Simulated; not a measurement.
Rf II, 103 electrons, occupied as [Rn] 5f14 6d1 7s2.

Method: scalar-relativistic Kohn-Sham, LDA (Slater exchange, Perdew-Wang correlation), spin-polarised, spherical densities, finite nucleus; open shells are filled with parallel spins first (spin-orbit coupling, left out, can overturn this in heavy ions); Fermi nuclear charge, rms radius 5.95 fm (estimated from 0.836 A^(1/3) + 0.57 fm); computed with a radial shooting solver on a logarithmic mesh with Libxc functionals.

Energy parts (hartree):
total: -38442.4590
kinetic: 48060.2000
electron-nucleus: -99927.5201
Hartree: 13999.2066
exchange-correlation: -574.3456

Orbitals (lengths in bohr, moments of r in powers of bohr; <r^-3> diverges for s and p1/2):
orbital,occ.,eigenvalue (hartree),<r^2>,<r^4>,<r^-3>
1s up,1,-5789.525,0.0001814,9.885e-08,-
1s down,1,-5789.525,0.0001814,9.885e-08,-
2s up,1,-1137.993,0.002663,0.00001265,-
2s down,1,-1137.992,0.002663,0.00001265,-
2p up,3,-897.2592,0.002578,0.00001338,81600
2p down,3,-897.2587,0.002578,0.00001338,81600
3s up,1,-298.4303,0.01715,0.0004457,-
3s down,1,-298.4301,0.01715,0.0004457,-
3p up,3,-233.3781,0.01950,0.0005954,20790
3p down,3,-233.3779,0.01950,0.0005954,20790
3d up,5,-187.3490,0.01646,0.0004699,2028
3d down,5,-187.3486,0.01646,0.0004699,2028
4s up,1,-81.51604,0.07727,0.008508,-
4s down,1,-81.51562,0.07727,0.008508,-
4p up,3,-60.38257,0.09399,0.01278,5826
4p down,3,-60.38216,0.09399,0.01278,5826
4d up,5,-42.85163,0.1014,0.01559,529.6
4d down,5,-42.85115,0.1014,0.01559,529.6
4f up,7,-25.57402,0.09410,0.01513,123.3
4f down,7,-25.57359,0.09410,0.01513,123.3
5s up,1,-19.56216,0.3081,0.1322,-
5s down,1,-19.56129,0.3081,0.1322,-
5p up,3,-12.67159,0.4035,0.2310,1566
5p down,3,-12.67082,0.4035,0.2309,1566
5d up,5,-6.53754,0.5376,0.4321,121.0
5d down,5,-6.53662,0.5374,0.4317,121.0
5f up,7,-0.95985,1.069,2.304,16.37
5f down,7,-0.95600,1.062,2.262,16.43
6s up,1,-3.16076,1.454,3.036,-
6s down,1,-3.15420,1.450,3.017,-
6p up,3,-1.55071,2.385,8.589,242.2
6p down,3,-1.53782,2.373,8.500,244.1
6d up,1,-0.36455,6.896,85.27,7.383
6d down,0,-0.34605,7.039,90.32,7.357
7s up,1,-0.47627,10.07,150.6,-
7s down,1,-0.45919,10.28,157.9,-

The highest occupied level is 6d up at -9.920 eV. Summed over all electrons, <r^2> = 71.13 bohr^2, which gives a Langevin (diamagnetic) susceptibility term of -56.3 x 10^-6 cm^3/mol. The electron density at the nucleus is 1.941e+07 e/bohr^3 (large components only). The density falls to 0.001 e/bohr^3 at r = 4.54 bohr.

Timing: the calculation behind this needed 0.39 s of wall time on one thread (processor not recorded).
